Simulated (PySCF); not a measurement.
## Electron correlation in Md(62+) (mendelevium, charge +62)

[Kr] 4d3, high-spin 4F determinant. All numbers are calculated (PySCF 2.14, scalar relativity by spin-free X2C-1e, in an even-tempered Gaussian basis (18 s from 9.8 bohr⁻², ratio 2.5; 14 p from 13 bohr⁻², ratio 2.5; 8 d from 13 bohr⁻², ratio 2.5; 4 f from 54 bohr⁻², ratio 2.7; 3 g from 81 bohr⁻², ratio 2.7)). Frozen: [Ar] 3d10; 11 electrons correlated; the 36 highest virtual orbitals of each spin left out.

| level | correlation energy (mhartree) |
| --- | --- |
| CCSD | -292.14 |
| (T) | -0.54 |
| CCSD(T) | -292.68 |

Diagnostics: T1 = 0.00026, D1 = 0.0006, largest double amplitude 0.018.

Spin-orbit coupling is strong in this species (close to jj coupling), so the high-spin LS determinant is a model state, not a physical level.

Cost of the coupled-cluster step: 120 s of wall time on 1 thread of Neoverse-V1 (shared host), for 11 correlated electrons.

At this charge the one-electron X2C treatment keeps the bare 1/r₁₂, with no two-electron picture change or Breit term. The effect here is smaller than on the frozen 1s shell; and a scalar Hamiltonian misses the large spin-orbit splitting of the p shells, which matters for ns² → np² pairs.

Spin-orbit coupling is strong in this species, so the high-spin LS determinant is a model state.
